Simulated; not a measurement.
The numbers below are computed, except where a source is named.
Question: Coulomb parameter of the 4d shell of the technetium ion Tc3+ in the model configuration [Kr] 4d2 5p2, as a second difference U = [E(n + 0.25) + E(n - 0.25) - 2 E(n)] / (0.25)^2 with all orbitals relaxed. "Bare": the charge of the atom changes with n. "Screened": the 5p shell takes up the change at fixed total charge, which measures U(4d,4d) + U(5p,5p) - 2 U(4d,5p). Code: a radial shooting solver on a logarithmic mesh with Libxc functionals. Model: Dirac Kohn-Sham, PBE, spin-unpolarised, spherical densities, point nucleus; open shells are shared between the two j in proportion to 2j + 1. Estimate both.

Answer: U(bare) = 13.879 eV, U(screened by 5p) = 2.696 eV.

Run times: 5 timed runs behind this needed 0.17 to 0.18 s of wall time each (median 0.17 s), on one thread (processor not recorded).
